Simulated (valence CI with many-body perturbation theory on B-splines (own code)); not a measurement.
## Energy levels of Es58+

Computed by relativistic CI+MBPT: five valence electrons over a frozen Dirac-Fock core [Kr], radial functions for each j: 7 s, 7 p, 8 d, 6 f, 4 g, 1 h, with the one-electron correlation potential Σ1 (screened to all orders), the two-electron term Σ2, the three-electron term Σ3, Breit, model QED; selected single and double excitations, second order for the rest, scaled by the run's own slope (own B-spline code, finite nucleus).

No measured spectrum was set against this ion. As an estimate, large intervals hold to a few tenths of a per cent, small ones and those within an open d or f shell to about a per cent. Excitations out of the core, of the other parity, are not computed and may begin above about 208 eV (a cautious bound); beyond it only levels of the ground parity were kept, without lifetimes.

Levels 1 to 37 of 37, with energies above the lowest level, (4d3/2^4 4d5/2) J=5/2. "Leading %" is the weight of the configuration and term that name the level; weights of strongly mixed levels are sums over their largest components and can fall short. In the jj column 3d3/2^4 stands for four electrons in 3d with j = 3/2. Lifetimes count E1, E2, E3, M1 and M2 decay at the calculated energies, and are blank where another channel may lead or the interval is too uncertain; long ones can be off by a factor of two.

| No. | Configuration | Term | J | E (cm⁻¹) | Leading % | Lifetime | Second component | g | Leading jj |
| --- | --- | --- | --- | --- | --- | --- | --- | --- | --- |
| 1 | 4d5 | 2D | 5/2 | 0 | 28 |  | 22 % 4d5 4P | 1.228 | 4d3/2^4 4d5/2 (99 %) |
| 2 | 4d5 | 6S | 5/2 | 611190 | 29 | 150 ns | 24 % 4d5 4P | 1.319 | 4d3/2^3 4d5/2^2 (98 %) |
| 3 | 4d5 | 4G | 7/2 | 664480 | 29 | 341 ns | 26 % 4d5 2F | 1.170 | 4d3/2^3 4d5/2^2 (100 %) |
| 4 | 4d5 | 4D | 3/2 | 673280 | 37 | 167 ns | 25 % 4d5 4P | 1.113 | 4d3/2^3 4d5/2^2 (99 %) |
| 5 | 4d5 | 2H | 11/2 | 675310 | 47 |  | 28 % 4d5 4G | 1.090 | 4d3/2^3 4d5/2^2 (100 %) |
| 6 | 4d5 | 2G | 9/2 | 699660 | 37 | 238 μs | 23 % 4d5 4F | 1.127 | 4d3/2^3 4d5/2^2 (99 %) |
| 7 | 4d5 | 2D | 5/2 | 718250 | 41 | 12.2 μs | 22 % 4d5 2F | 1.119 | 4d3/2^3 4d5/2^2 (99 %) |
| 8 | 4d5 | 2F | 7/2 | 736580 | 40 | 8.21 μs | 38 % 4d5 2G | 1.056 | 4d3/2^3 4d5/2^2 (99 %) |
| 9 | 4d5 | 2S | 1/2 | 740650 | 37 | 60.1 μs | 32 % 4d5 4P | 1.703 | 4d3/2^3 4d5/2^2 (98 %) |
| 10 | 4d5 | 2D | 3/2 | 826470 | 67 | 2.74 μs | 16 % 4d5 4F | 0.810 | 4d3/2^3 4d5/2^2 (98 %) |
| 11 | 4d5 | 6S | 5/2 | 1268800 | 40 | 81.5 ns | 25 % 4d5 4G | 1.344 | 4d3/2^2 4d5/2^3 (98 %) |
| 12 | 4d5 | 4D | 7/2 | 1313100 | 52 | 139 ns | 43 % 4d5 4G | 1.209 | 4d3/2^2 4d5/2^3 (100 %) |
| 13 | 4d5 | 4G | 11/2 | 1319100 | 51 | 207 ns | 48 % 4d5 2I | 1.094 | 4d3/2^2 4d5/2^3 (100 %) |
| 14 | 4d5 | 4G | 9/2 | 1326300 | 65 | 207 ns | 34 % 4d5 2G | 1.142 | 4d3/2^2 4d5/2^3 (99 %) |
| 15 | 4d5 | 4D | 1/2 | 1346500 | 79 | 111 ns | 19 % 4d5 2S | 0.408 | 4d3/2^2 4d5/2^3 (99 %) |
| 16 | 4d5 | 2I | 13/2 | 1347000 | 100 | 1.06 μs |  | 1.068 | 4d3/2^2 4d5/2^3 (100 %) |
| 17 | 4d5 | 4P | 3/2 | 1355800 | 54 | 88.4 ns | 36 % 4d5 4F | 1.157 | 4d3/2^2 4d5/2^3 (99 %) |
| 18 | 4d5 | 2F | 5/2 | 1359200 | 42 | 152 ns | 34 % 4d5 4D | 1.019 | 4d3/2^2 4d5/2^3 (99 %) |
| 19 | 4d5 | 2H | 9/2 | 1387900 | 52 | 142 ns | 47 % 4d5 4F | 1.102 | 4d3/2^2 4d5/2^3 (100 %) |
| 20 | 4d5 | 2G | 7/2 | 1397800 | 61 | 433 ns | 36 % 4d5 2F | 0.983 | 4d3/2^2 4d5/2^3 (100 %) |
| 21 | 4d5 | 2D | 3/2 | 1404700 | 81 | 333 ns | 18 % 4d5 4D | 0.866 | 4d3/2^2 4d5/2^3 (98 %) |
| 22 | 4d5 | 4F | 5/2 | 1404900 | 66 | 127 ns | 26 % 4d5 2D | 1.052 | 4d3/2^2 4d5/2^3 (99 %) |
| 23 | 4d5 | 4P | 1/2 | 1435300 | 51 | 187 ns | 45 % 4d5 2P | 1.735 | 4d3/2^2 4d5/2^3 (96 %) |
| 24 | 4d5 | 2G | 7/2 | 1439300 | 49 | 270 ns | 31 % 4d5 2F | 1.027 | 4d3/2^2 4d5/2^3 (99 %) |
| 25 | 4d5 | 2G | 9/2 | 1479700 | 81 | 500 ns | 9 % 4d5 2H | 1.102 | 4d3/2^2 4d5/2^3 (99 %) |
| 26 | 4d5 | 2P | 3/2 | 1544600 | 74 | 481 ns | 23 % 4d5 2D | 1.178 | 4d3/2^2 4d5/2^3 (99 %) |
| 27 | 4d5 | 2D | 5/2 | 1568700 | 83 | 319 ns | 9 % 4d5 2F | 1.175 | 4d3/2^2 4d5/2^3 (98 %) |
| 28 | 4d5 | 4P | 5/2 | 1982000 | 32 |  | 25 % 4d5 2F | 1.265 | 4d3/2 4d5/2^4 (99 %) |
| 29 | 4d5 | 2F | 7/2 | 2028600 | 28 |  | 25 % 4d5 4F | 1.179 | 4d3/2 4d5/2^4 (100 %) |
| 30 | 4d5 | 4D | 3/2 | 2039900 | 33 |  | 26 % 4d5 2D | 1.032 | 4d3/2 4d5/2^4 (99 %) |
| 31 | 4d5 | 2H | 11/2 | 2040000 | 52 |  | 26 % 4d5 2I | 1.075 | 4d3/2 4d5/2^4 (100 %) |
| 32 | 4d5 | 2G | 9/2 | 2068000 | 47 |  | 20 % 4d5 4F | 1.118 | 4d3/2 4d5/2^4 (99 %) |
| 33 | 4d5 | 2D | 5/2 | 2088600 | 54 |  | 23 % 4d5 2F | 1.109 | 4d3/2 4d5/2^4 (98 %) |
| 34 | 4d5 | 2G | 7/2 | 2104400 | 46 |  | 38 % 4d5 2F | 1.027 | 4d3/2 4d5/2^4 (99 %) |
| 35 | 4d5 | 2S | 1/2 | 2127600 | 40 |  | 37 % 4d5 2P | 1.455 | 4d3/2 4d5/2^4 (98 %) |
| 36 | 4d5 | 2D | 3/2 | 2208700 | 73 |  | 14 % 4d5 2P | 0.845 | 4d3/2 4d5/2^4 (98 %) |
| 37 | 4d5 | 2D | 5/2 | 2734400 | 34 |  | 23 % 4d5 2F | 1.167 | 4d5/2^5 (99 %) |

The ionisation energy to 4d4 3P_0 of the next ion comes out as 3696.4 eV (NIST: 3694 ± 6 eV (theoretical)). All 37 levels together are meant to be complete up to 1676800 cm⁻¹.

Cost: the run behind this took 6.2 min on one thread of Intel Xeon at 2.3 GHz. The host was shared with other jobs, which can slow a run.
